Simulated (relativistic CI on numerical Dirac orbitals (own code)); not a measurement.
Calculated at this level of theory: Dirac-Coulomb-Breit CI, orbitals from a KLI potential per configuration, QED by a radiative potential, unscaled Slater integrals (own radial code, finite nucleus).

CI space (outside the closed core [Ar] 3d10 4s2): 4p6 4d10 4f14, 4p6 4d10 4f13 5s, 4p6 4d10 4f12 5s2, 4p6 4d10 4f13 5p, 4p6 4d10 4f12 5s 5p, 4p6 4d9 4f14 5s, 4p6 4d9 4f13 5s2, 4p6 4d10 4f13 5d, 4p6 4d10 4f12 5s 5d, 4p6 4d10 4f12 5p2, 4p6 4d9 4f13 5s 5p, 4p6 4d9 4f14 5p, 4p6 4d10 4f13 5f, 4p6 4d10 4f12 5p 5d, 4p6 4d8 4f14 5s2, 4p6 4d10 4f13 6s, 4p6 4d10 4f13 5g, 4p6 4d9 4f13 5s 5d, 4p6 4d9 4f13 5p2, 4p5 4d10 4f13 5s2, 4p6 4d10 4f12 5d2, 4p6 4d9 4f14 5d, 4p6 4d10 4f13 6p, 4p6 4d8 4f14 5s 5p, 4p5 4d10 4f14 5s, 4p6 4d9 4f13 5p 5d, 4p6 4d10 4f13 6d, 4p5 4d10 4f13 5s 5p, 4p6 4d9 4f14 5f, 4p6 4d8 4f14 5s 5d, 4p6 4d10 4f13 6f, 4p6 4d8 4f14 5p2, 4p5 4d9 4f14 5s2, 4p6 4d9 4f13 5d2, 4p6 4d9 4f14 6s, 4p6 4d10 4f13 7s. Levels of other configurations are missing.

At this charge energies of transitions that change n are usually good to better than 1 %, and those within a shell (Δn = 0) to a few per cent.

Outline of the computed level scheme of Mc LVI. Lowest level of each configuration: 4p6 4d10 4f14 1S_0 at 0.00 eV; 4p6 4d10 4f13 5s 3F°_4 at 432.10 eV; 4p6 4d10 4f13 5p 3D_3 at 552.97 eV; 4p6 4d10 4f12 5s2 3H_6 at 877.34 eV; 4p6 4d10 4f12 5s 5p 5G°_6 at 984.62 eV; 4p6 4d9 4f14 5s 3D_3 at 989.29 eV.

Some strong electric-dipole decays among the lowest 45 levels: 4p6 4d9 4f14 5s 1D_2 → 4p6 4d10 4f13 5s 1F°_3 (6.6e+12 s⁻¹); 4p6 4d9 4f14 5s 3D_3 → 4p6 4d10 4f13 5s 3F°_4 (5.8e+12 s⁻¹); 4p6 4d10 4f13 5p 3G_5 → 4p6 4d10 4f13 5s 3F°_4 (5.3e+12 s⁻¹); 4p6 4d10 4f13 5p 3G_4 → 4p6 4d10 4f13 5s 3F°_3 (5.3e+12 s⁻¹); 4p6 4d10 4f13 5p 3D_1 → 4p6 4d10 4f13 5s 3F°_2 (4.8e+12 s⁻¹); 4p6 4d10 4f13 5p 1D_2 → 4p6 4d10 4f13 5s 1F°_3 (4.4e+12 s⁻¹); 4p6 4d10 4f13 5p 3F_2 → 4p6 4d10 4f13 5s 3F°_2 (4.1e+12 s⁻¹); 4p6 4d10 4f13 5p 1F_3 → 4p6 4d10 4f13 5s 1F°_3 (3.9e+12 s⁻¹).

LS names give the leading component of a level, which can be under half, so a name can repeat, a term be missing and a line seem to break the LS rules.

Timing: the calculation behind this took 7.5 s of wall time on one thread (processor not recorded).
